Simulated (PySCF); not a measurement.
Br₄Sn (SMILES [Br][Sn]([Br])([Br])[Br]), singlet, geometry from GFN2-xTB (such geometries of metal compounds can be far from the true shape) (core potentials on Sn).

Input for PySCF:
```python
from pyscf import gto, scf, dft

mol = gto.M(
    atom='''
Br   -0.911861    2.255196   -0.770926
Sn   -0.000000    0.000000    0.000000
Br   -1.756461   -1.808170   -0.396347
Br    0.557732    0.113383    2.487530
Br    2.110590   -0.560409   -1.320257
''',
    basis='def2-sv(p)',
    ecp={'Sn': 'def2-sv(p)'},
    charge=0,
    spin=0,
    verbose=4,
)

mf = dft.RKS(mol)
mf.xc = 'm062x'
mf.kernel()
```

Question: Estimate the Mulliken (on the basis functions themselves) charges in atom order that PySCF with M062X/def2-SV(P) returns for this input.

Answer: Br1 -0.26, Sn2 1.04, Br3 -0.26, Br4 -0.26, Br5 -0.26

Question: Estimate the HOMO energy that M062X/def2-SV(P) returns for this input.

Answer: -10.08 eV

Question: What is the computed total energy (M062X/def2-SV(P))?

Answer: -10509.9681 Eh
